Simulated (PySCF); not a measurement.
The scaffold silaethenyl-X carries different groups X. All species are isolated molecules in the gas phase. One relaxed conformer stands for each flexible species; it need not be the lowest. Strings in code marks are SMILES.

The four lowest singlet excitations (Tamm–Dancoff). All values below come from PBE-D3(BJ)/def2-TZVP // PBE0-D3(BJ)/def2-TZVP (PySCF). Excitations are Tamm–Dancoff values on a coarser integration grid. The basis has no diffuse functions, so Rydberg states are missing or too high.

```json
[
 {"state": "S1", "energy (eV)": "5.35", "wavelength (nm)": "232", "oscillator strength": "0.241"},
 {"state": "S2", "energy (eV)": "5.62", "wavelength (nm)": "220", "oscillator strength": "0.075"},
 {"state": "S3", "energy (eV)": "5.70", "wavelength (nm)": "218", "oscillator strength": "0.048"},
 {"state": "S4", "energy (eV)": "5.82", "wavelength (nm)": "213", "oscillator strength": "0.000"}
]
```

Q: Identify which member gives these states.
A) `C=[SiH]C1CC1` (C–Si–C–C torsion 0°)
B) `C=[SiH]C(N)=O` (C–Si–C–O torsion 180°)
C) `C=[SiH]CF` (C–Si–C–F torsion 128°)
D) `C=[SiH]NC` (C–Si–N–C torsion 0°)

A: A, `C=[SiH]C1CC1` (C–Si–C–C torsion 0°)
